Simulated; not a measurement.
Kinetic energies: the exact non-interacting value of the Kohn-Sham orbitals and orbital-free approximations, in hartree. Species: Au [Xe] 4f14 5d10 6s1; He+ 1s1; Bi [Hg] 6p3; Mg [Ne] 3s2; Po4+ [Hg]. Method: non-relativistic Kohn-Sham, exchange-only B88, spin-polarised, spherical densities, point nucleus; computed with a radial shooting solver on a logarithmic mesh with Libxc functionals. Every spin shell is full or empty, so the densities are truly spherical. Functionals are evaluated on that one density, not self-consistently.

functional           Au      He+       Bi       Mg     Po4+
exact           17865.7  1.99513  20095.7  199.632  20673.6
Thomas-Fermi      17036   1.8226    19181   183.78    19736
von Weizsacker   6351.9   1.9951   7025.5   132.23   7200.5
TF + vW           23388   3.8178    26206   316.00    26937
APBEK             17872   2.0320    20107   200.02    20685
revAPBEK          17897   2.0498    20133   200.87    20713
Perdew 92         17743   2.0447    19963   198.50    20538
Pearson           17714   1.9438    19931   195.62    20505
DePristo-Kress    17829   2.0458    20057   199.37    20635
Ernzerhof         17779   2.1202    20002   199.98    20578

Cost: 5 timed runs behind this took 0.08 to 0.45 s of wall time each (median 0.4 s), on one thread (processor not recorded).
